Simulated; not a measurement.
Values are calculated unless marked as measured or tabulated.
Ac IV, 86 electrons, occupied as [Rn].

Level of theory: Dirac Kohn-Sham, B86b exchange with PBE correlation, spin-unpolarised, spherical densities, point nucleus (a radial shooting solver on a logarithmic mesh with Libxc functionals).

Energy parts (hartree):
total: -25786.4755
kinetic: 31104.7191
electron-nucleus: -66057.1937
Hartree: 9617.6539
exchange-correlation: -451.6547

Orbitals (lengths in bohr, moments of r in powers of bohr; r(90%) holds 90 % of the orbital's charge):
orbital  occ.  eigenvalue (hartree)  r(90%)
1s1/2       2             -3929.279  0.0264
2s1/2       2             -725.2217  0.0938
2p1/2       2             -698.4036  0.0815
2p3/2       4             -578.8978  0.0945
3s1/2       2             -181.4075   0.228
3p1/2       2             -169.2700   0.220
3p3/2       4             -141.9801   0.244
3d3/2       4             -122.5984   0.219
3d5/2       6             -116.9722   0.226
4s1/2       2             -45.67335   0.483
4p1/2       2             -40.26908   0.488
4p3/2       4             -33.27925   0.538
4d3/2       4             -24.62444   0.550
4d5/2       6             -23.32946   0.566
4f5/2       6             -11.99040   0.587
4f7/2       8             -11.66424   0.595
5s1/2       2             -10.41818    1.01
5p1/2       2              -8.38735    1.07
5p3/2       4              -6.81987    1.18
5d3/2       4              -3.86650    1.38
5d5/2       6              -3.63947    1.42
6s1/2       2              -2.27440    2.26
6p1/2       2              -1.70447    2.54
6p3/2       4              -1.44587    2.84

The highest occupied level is 6p3/2 at -39.344 eV. The density falls to 0.001 e/bohr^3 at r = 3.70 bohr. For comparison, the ionisation energy in NIST's Atomic Spectra Database is 45 eV (semi-empirical). In exact Kohn-Sham theory the highest level is minus the ionisation energy, but local and semilocal functionals leave it too shallow, through self-interaction and a potential that decays too fast; potentials with the right tail come closer.

Cost: the calculation behind this needed 0.18 s of wall time on one thread (processor not recorded).
